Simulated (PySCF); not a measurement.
Intended: singlet silylene (H₂Si), singlet, geometry from GFN2-xTB, CASSCF(6,5)/STO-3G run with PySCF.

Here is a job for PySCF.
```python
from pyscf import gto, scf, mcscf
import numpy

mol = gto.Mole()
mol.atom = '''
    Si   -0.006668   -0.002780    0.122759
    H     0.047787    1.131724   -0.834069
    H     0.045568   -1.092808   -0.884561
'''
mol.basis = 'sto-3g'
mol.charge = 0
mol.spin = 0
mol.verbose = 4
mol.build()

mf = scf.RHF(mol)
mf.kernel()
mc = mcscf.CASSCF(mf, 5, 7)
mc.fix_spin_(ss=0.0)
mc.kernel()
occ = numpy.linalg.eigvalsh(mc.fcisolver.make_rdm1(mc.ci, mc.ncas, mc.nelecas))[::-1]
ss = mc.fcisolver.spin_square(mc.ci, mc.ncas, mc.nelecas)[0]
print('natural occupations', occ.round(4), ' <S^2>', round(ss, 4))
```

The log (banner, timings and long lists left out):

```
number of shells = 7
number of NR pGTOs = 33
number of NR cGTOs = 11
basis = sto-3g
ecp = {}

******** <class 'pyscf.scf.hf.RHF'> ********
method = RHF
initial guess = minao
damping factor = 0
level_shift factor = 0
DIIS = <class 'pyscf.scf.diis.CDIIS'>
diis_start_cycle = 1
diis_space = 8
diis_damp = 0
SCF conv_tol = 1e-09
SCF conv_tol_grad = None
SCF max_cycles = 50
direct_scf = True
direct_scf_tol = 1e-13
Set gradient conv threshold to 3.16228e-05
Initial guess from minao.
init E= -286.141645801413
  HOMO = -0.138522740738799  LUMO = 0.0636664817697193  gap/eV = 5.50185
cycle= 1 E= -286.661766993938  delta_E= -0.52  |g|= 0.067  |ddm|= 1.86
  HOMO = -0.227675576698838  LUMO = 0.214248402211262  gap/eV = 12.02536
cycle= 2 E= -286.664666533773  delta_E= -0.0029  |g|= 0.0163  |ddm|= 0.207
  HOMO = -0.221783750707196  LUMO = 0.223120995974566  gap/eV = 12.10647
cycle= 3 E= -286.664861180109  delta_E= -0.000195  |g|= 0.00286  |ddm|= 0.0602
  HOMO = -0.22303058572745  LUMO = 0.221816203043746  gap/eV = 12.10490
cycle= 4 E= -286.664867897594  delta_E= -6.72e-06  |g|= 0.00038  |ddm|= 0.0115
  HOMO = -0.223047857121372  LUMO = 0.221837543841514  gap/eV = 12.10595
cycle= 5 E= -286.664868010217  delta_E= -1.13e-07  |g|= 3.55e-05  |ddm|= 0.00141
  HOMO = -0.223045851777207  LUMO = 0.221845094581539  gap/eV = 12.10610
cycle= 6 E= -286.664868010938  delta_E= -7.21e-10  |g|= 1.24e-06  |ddm|= 8.5e-05
  HOMO = -0.223045898875722  LUMO = 0.221845085830646  gap/eV = 12.10610
Extra cycle  E= -286.664868010938  delta_E= -2.84e-13  |g|= 2.2e-07  |ddm|= 1.41e-06
converged SCF energy = -286.664868010938
Traceback (most recent call last):
  File "input.py", line 20, in <module>
  File "site-packages/pyscf/mcscf/mc1step.py", line 870, in kernel
  File "site-packages/pyscf/mcscf/casci.py", line 875, in check_sanity
  File "site-packages/pyscf/mcscf/casci.py", line 825, in ncore
AssertionError
```

Q: Diagnose this run.

A: The active electrons leave an odd number for the core. The run stops with an error: `AssertionError`. Mend: 6 active electrons.
```diff
 mf.kernel()
-mc = mcscf.CASSCF(mf, 5, 7)
+mc = mcscf.CASSCF(mf, 5, 6)
 mc.fix_spin_(ss=0.0)
```
The mended run converges to -286.69666 Eh.
